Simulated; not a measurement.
`C[O][Y]([NH2])[NH2]` from Hartree–Fock to CCSD(T)

```xyz
12

C     1.283    2.256   -0.580
O     0.610    1.084   -0.281
Y    -0.363   -0.637    0.164
N     0.068   -1.708    1.986
N    -1.852   -1.434   -1.178
H     2.222    2.339   -0.016
H     1.533    2.315   -1.648
H     0.676    3.139   -0.338
H    -0.362   -2.572    2.298
H     0.735   -1.456    2.706
H    -2.393   -2.282   -1.050
H    -2.157   -1.043   -2.062
```

The species carries charge 0 and has multiplicity 1. Correlated methods include outer-core shells of Y, which these sets cover unevenly. Y takes the def2 core potential. Geometry: relaxed with PBE0-D4/def2-TZVP. It is one conformer, not always the lowest. Frozen core, restricted reference.

```
     basis     HF (Eh)  MP2 corr.  CCSD corr.  (T)  CCSD(T) total
  def2-SVP  -263.53783   -0.86277           ?    ?              ?
def2-TZVPP  -263.81916   -1.11702           ?    ?              ?
def2-QZVPP  -263.83424   -1.22836           –    –              –
```

Q: Fill in the withheld values. (An estimate is asked.)

A: Computed: def2-SVP CCSD corr.: -0.90461; def2-SVP (T): -0.02482; def2-SVP CCSD(T) total: -264.46726; def2-TZVPP CCSD corr.: -1.14550; def2-TZVPP (T): -0.04319; def2-TZVPP CCSD(T) total: -265.00785.

Wall-clock times of runs on this molecule (12 atoms): PBE0-D4/def2-SVP single point, 3.6 s; PBE0-D4/def2-TZVPP single point, 8.5 s; CCSD(T)/def2-SVP single point, 41 s; MP2/def2-QZVPP single point, 82 s; PBE0-D4/def2-TZVP vibrational analysis, 7 min; CCSD(T)/def2-TZVPP single point, 13 min. They ran on 4 threads of AMD EPYC. The hosts were shared with other jobs. The program was a development build.
